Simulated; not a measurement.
Task: Species: neutral flerovium. Configuration: [Rn] 5f14 6d10 7s2 7p2 (a chosen configuration; the ground configuration is not known). Calculated with a radial shooting solver on a logarithmic mesh with Libxc functionals: Dirac Kohn-Sham, PBE, spin-unpolarised, spherical densities, finite nucleus; open shells fill j = l - 1/2 first; Fermi nuclear charge, rms radius 6.1 fm (estimated from 0.836 A^(1/3) + 0.57 fm). Some entries of the table are withheld. Estimate them.

| orbital | occ. | eigenvalue (eV) | <1/r> (bohr^-1) | r(max) (bohr) |
|---|---|---|---|---|
| 1s1/2 | 2 | -200917.2 | 194.8 | 0.005021 |
| 2s1/2 | 2 | -41181.59 | 52.58 | (1) |
| 2p1/2 | 2 | -40230.38 | 53.62 | 0.02144 |
| 2p3/2 | 4 | -28217.14 | 29.37 | 0.03385 |
| 3s1/2 | 2 | -11077.88 | 18.30 | 0.09661 |
| 3p1/2 | 2 | -10589.71 | 18.45 | 0.08752 |
| 3p3/2 | 4 | -7676.596 | 12.00 | 0.1115 |
| 3d3/2 | 4 | -6890.052 | 11.90 | 0.08411 |
| 3d5/2 | 6 | -6404.213 | 10.98 | 0.08990 |
| 4s1/2 | 2 | -3190.561 | 7.752 | 0.2142 |
| 4p1/2 | 2 | (2) | 7.708 | 0.2081 |
| 4p3/2 | 4 | (3) | 5.523 | 0.2518 |
| 4d3/2 | 4 | -1727.626 | 5.355 | 0.2377 |
| 4d5/2 | 6 | -1595.580 | 5.027 | 0.2488 |
| 4f5/2 | 6 | -1092.261 | (4) | 0.2028 |
| 4f7/2 | 8 | -1053.188 | (5) | 0.2075 |
| 5s1/2 | 2 | -840.6288 | 3.580 | 0.4259 |
| 5p1/2 | 2 | -729.6770 | 3.488 | 0.4287 |
| 5p3/2 | 4 | -487.8353 | 2.642 | 0.5100 |
| 5d3/2 | 4 | -325.1310 | 2.442 | 0.5255 |
| 5d5/2 | 6 | -291.3296 | 2.306 | 0.5480 |
| 6s1/2 | 2 | -157.9405 | 1.605 | 0.8380 |
| 6p1/2 | 2 | -116.8088 | 1.497 | 0.8756 |
| 5f5/2 | 6 | -98.3777 | 1.949 | (6) |
| 5f7/2 | 8 | -91.0080 | 1.898 | (7) |
| 6p3/2 | 4 | -64.2848 | 1.131 | 1.067 |
| 6d3/2 | 4 | (8) | 0.8718 | 1.258 |
| 7s1/2 | 2 | -13.1880 | 0.5861 | 1.907 |
| 6d5/2 | 6 | (9) | 0.8031 | 1.335 |
| 7p1/2 | 2 | -4.9199 | 0.4580 | 2.250 |
| 7p3/2 | 0 | -1.4051 | 0.2881 | 3.280 |

Result: 
(1) 2s1/2 r(max) (bohr): 0.03342
(2) 4p1/2 eigenvalue (eV): -2946.373
(3) 4p3/2 eigenvalue (eV): -2111.700
(4) 4f5/2 <1/r> (bohr^-1): 4.816
(5) 4f7/2 <1/r> (bohr^-1): 4.694
(6) 5f5/2 r(max) (bohr): 0.5840
(7) 5f7/2 r(max) (bohr): 0.5960
(8) 6d3/2 eigenvalue (eV): -17.0456
(9) 6d5/2 eigenvalue (eV): -12.7866

The calculation behind this took 0.31 s of wall time on one thread (processor not recorded).
